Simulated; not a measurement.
Program: an electronic-structure code.

Input file:

```yaml
accuracy: low
crystal:
  lattice:
    - [6.952053, 0.0, 0.0]
    - [0.0, 6.952053, 0.0]
    - [0.0, 0.0, 6.952053]
  atoms:
    - { symbol: C, position: [0.02609048, 0.32866493, 0.83359195] }
    - { symbol: C, position: [0.09660223, 0.25700465, 0.99710835] }
    - { symbol: H, position: [0.05547015, 0.28493842, 0.68667181] }
    - { symbol: H, position: [-0.08310135, 0.4399833, 0.83016827] }
    - { symbol: H, position: [0.1948364, 0.13472467, 1.01781583] }
    - { symbol: H, position: [0.04521198, 0.3243486, 1.12822174] }
    - { symbol: C, position: [0.61216253, 0.23320932, 0.39061597] }
    - { symbol: C, position: [0.55710728, 0.30270554, 0.22415874] }
    - { symbol: H, position: [0.57705589, 0.28874762, 0.52763179] }
    - { symbol: H, position: [0.71660914, 0.11522139, 0.40345786] }
    - { symbol: H, position: [0.47076806, 0.42980313, 0.21310055] }
    - { symbol: H, position: [0.62542602, 0.23666401, 0.10209441] }
    - { symbol: C, position: [-0.16969761, 0.79956798, 0.21843906] }
    - { symbol: C, position: [-0.01547785, 0.75891294, 0.1145049] }
    - { symbol: H, position: [-0.32119953, 0.80451958, 0.17084623] }
    - { symbol: H, position: [-0.14868853, 0.85003836, 0.36501124] }
    - { symbol: H, position: [-0.01143194, 0.72902378, -0.03674953] }
    - { symbol: H, position: [0.13081233, 0.77040738, 0.17142248] }
    - { symbol: O, position: [0.02493298, 0.89819344, 0.61228202] }
    - { symbol: H, position: [0.07054139, 1.0091778, 0.67869261] }
    - { symbol: H, position: [0.12775671, 0.8068982, 0.62584753] }
    - { symbol: O, position: [0.63838269, 0.80232189, 0.74492409] }
    - { symbol: H, position: [0.61673344, 0.9399558, 0.78739768] }
    - { symbol: H, position: [0.77529336, 0.80014403, 0.70340743] }
    - { symbol: O, position: [0.2972515, 0.59727833, 0.62783898] }
    - { symbol: H, position: [0.26570544, 0.50783583, 0.73595907] }
    - { symbol: H, position: [0.40239711, 0.66500095, 0.68440446] }
basis:
  ecutwfc: 420.0
kpoints:
  mp_grid: { grid: [1, 1, 1] }
hamiltonian:
  xc: pbe
scf:
  occupations: { method: fermi_dirac, width: 0.05 }
  lower_state_search: "off"
  max_iter: 66
md:
  timestep: 0.5
  n_steps: 25
  ensemble: nve
  temperature: 30000.0
  initial_velocities: maxwell_boltzmann
  seed: 587956
```

Run as:

```bash
$ dft run input.yaml --threads 1 --pin off --max-ram 3072MiB --backend cpu --events-out ev --progress --plain --runs-dir out
```

**Question.** What happens when this is run, and what is wrong with the input?

**Answer.** The starting temperature is far beyond what bonds survive. The program accepted the input, but its numbers aren't properties of this system. All steps were run.

```
md step     0: t =     0.00 fs  T = 30000.0 K  F+E_penalty+E_count = -3494.21444047 eV  E_kin = 100.822799 eV  conserved = -3393.39164130 eV  (9 SCF iters)
md step     1: t =     0.50 fs  T = 29327.2 K  F+E_penalty+E_count = -3491.59927143 eV  E_kin = 98.561784 eV  conserved = -3393.03748776 eV  (10 SCF iters)
md step     2: t =     1.00 fs  T = 27802.2 K  F+E_penalty+E_count = -3486.22786953 eV  E_kin = 93.436682 eV  conserved = -3392.79118801 eV  (11 SCF iters)
md step     3: t =     1.50 fs  T = 26327.7 K  F+E_penalty+E_count = -3481.26700347 eV  E_kin = 88.481222 eV  conserved = -3392.78578172 eV  (11 SCF iters)
md step     4: t =     2.00 fs  T = 25046.8 K  F+E_penalty+E_count = -3477.04249186 eV  E_kin = 84.176331 eV  conserved = -3392.86616080 eV  (11 SCF iters)
md step     5: t =     2.50 fs  T = 23723.1 K  F+E_penalty+E_count = -3472.58138283 eV  E_kin = 79.727739 eV  conserved = -3392.85364336 eV  (12 SCF iters)
md step     6: t =     3.00 fs  T = 22340.6 K  F+E_penalty+E_count = -3467.86076829 eV  E_kin = 75.081232 eV  conserved = -3392.77953617 eV  (14 SCF iters)
md step     7: t =     3.50 fs  T = 21076.9 K  F+E_penalty+E_count = -3463.60657444 eV  E_kin = 70.834548 eV  conserved = -3392.77202608 eV  (23 SCF iters)
md step     8: t =     4.00 fs  T = 20020.4 K  F+E_penalty+E_count = -3460.05800743 eV  E_kin = 67.283723 eV  conserved = -3392.77428492 eV  (17 SCF iters)
md step     9: t =     4.50 fs  T = 19167.7 K  F+E_penalty+E_count = -3457.17962362 eV  E_kin = 64.417956 eV  conserved = -3392.76166751 eV  (14 SCF iters)
md step    10: t =     5.00 fs  T = 18544.9 K  F+E_penalty+E_count = -3455.07740069 eV  E_kin = 62.325101 eV  conserved = -3392.75230004 eV  (12 SCF iters)
md step    11: t =     5.50 fs  T = 18174.3 K  F+E_penalty+E_count = -3453.83313674 eV  E_kin = 61.079479 eV  conserved = -3392.75365730 eV  (10 SCF iters)
md step    12: t =     6.00 fs  T = 18044.4 K  F+E_penalty+E_count = -3453.41290594 eV  E_kin = 60.642766 eV  conserved = -3392.77013952 eV  (10 SCF iters)
md step    13: t =     6.50 fs  T = 18095.9 K  F+E_penalty+E_count = -3453.61538900 eV  E_kin = 60.816110 eV  conserved = -3392.79927945 eV  (10 SCF iters)
md step    14: t =     7.00 fs  T = 18227.3 K  F+E_penalty+E_count = -3454.08948498 eV  E_kin = 61.257712 eV  conserved = -3392.83177345 eV  (12 SCF iters)
md step    15: t =     7.50 fs  T = 18296.0 K  F+E_penalty+E_count = -3454.37664837 eV  E_kin = 61.488549 eV  conserved = -3392.88809919 eV  (11 SCF iters)
md step    16: t =     8.00 fs  T = 18122.6 K  F+E_penalty+E_count = -3453.82154995 eV  E_kin = 60.905756 eV  conserved = -3392.91579388 eV  (14 SCF iters)
md step    17: t =     8.50 fs  T = 17719.8 K  F+E_penalty+E_count = -3452.37024801 eV  E_kin = 59.551894 eV  conserved = -3392.81835398 eV  (14 SCF iters)
md step    18: t =     9.00 fs  T = 17405.2 K  F+E_penalty+E_count = -3451.29293652 eV  E_kin = 58.494677 eV  conserved = -3392.79825955 eV  (18 SCF iters)
md step    19: t =     9.50 fs  T = 17403.5 K  F+E_penalty+E_count = -3451.27449006 eV  E_kin = 58.488957 eV  conserved = -3392.78553332 eV  (19 SCF iters)
md step    20: t =    10.00 fs  T = 17700.7 K  F+E_penalty+E_count = -3452.34512969 eV  E_kin = 59.487935 eV  conserved = -3392.85719475 eV  (20 SCF iters)
md step    21: t =    10.50 fs  T = 18021.3 K  F+E_penalty+E_count = -3453.44859272 eV  E_kin = 60.565166 eV  conserved = -3392.88342659 eV  (15 SCF iters)
md step    22: t =    11.00 fs  T = 18180.6 K  F+E_penalty+E_count = -3453.95681918 eV  E_kin = 61.100711 eV  conserved = -3392.85610844 eV  (16 SCF iters)
md step    23: t =    11.50 fs  T = 18218.0 K  F+E_penalty+E_count = -3454.06397832 eV  E_kin = 61.226225 eV  conserved = -3392.83775355 eV  (13 SCF iters)
md step    24: t =    12.00 fs  T = 18191.9 K  F+E_penalty+E_count = -3453.97475046 eV  E_kin = 61.138487 eV  conserved = -3392.83626312 eV  (12 SCF iters)
md step    25: t =    12.50 fs  T = 18101.3 K  F+E_penalty+E_count = -3453.68431682 eV  E_kin = 60.834088 eV  conserved = -3392.85022867 eV  (18 SCF iters)
```

Timing: the PBE dynamics run behind this (27 atoms in its input) took 24 s on one thread of AMD EPYC 9R45 (Zen 5), with a peak memory of 0.44 GiB. The host was shared, so the time is rough. The program was a development build.
